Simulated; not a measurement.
Basis-set extrapolation for C$_{2}$H$_{7}$FOSi (`C[SiH](O)CF`) (PBE0-D4/def2-TZVP geometry, frozen core, the Gaussian-basis code of the program). Multiplicity 1, RHF reference.

|  | def2-TZVPP | def2-QZVPP |
| --- | --- | --- |
| HF | -543.222763 | -543.243909 |
| MP2 correlation | -0.962148 | -1.038533 |
| CCSD(T) correlation | -1.037021 | not run |

Energies in hartree. Use E(X) = E(∞) + A·exp(−7.88·√X) for Hartree–Fock and E(X) = E(∞) + B·X^(−2.97) for correlation, with X = 3 and 4, and add CCSD(T) minus MP2 of the smaller set to the MP2 limit.

Problem. What is the CCSD(T) energy at the basis-set limit?

Solution. HF limit: -543.243909 + (-0.021146) × 0.13774 = -543.24682. MP2 limit: -1.038533 + (-0.076385) × 0.74074 = -1.09511. Higher-order term: -1.037021 − (-0.962148) = -0.07487. Total: -544.41680 hartree, 412.2 kJ/mol below CCSD(T)/def2-TZVPP.

Wall times of runs on this molecule (12 atoms): PBE0-D4/def2-TZVPP single point, 3.4 s; PBE0-D4/def2-TZVP vibrational analysis, 2.9 min. They ran on 4 threads of Intel Xeon Platinum 8259CL. The hosts were shared, and the program was a development build.
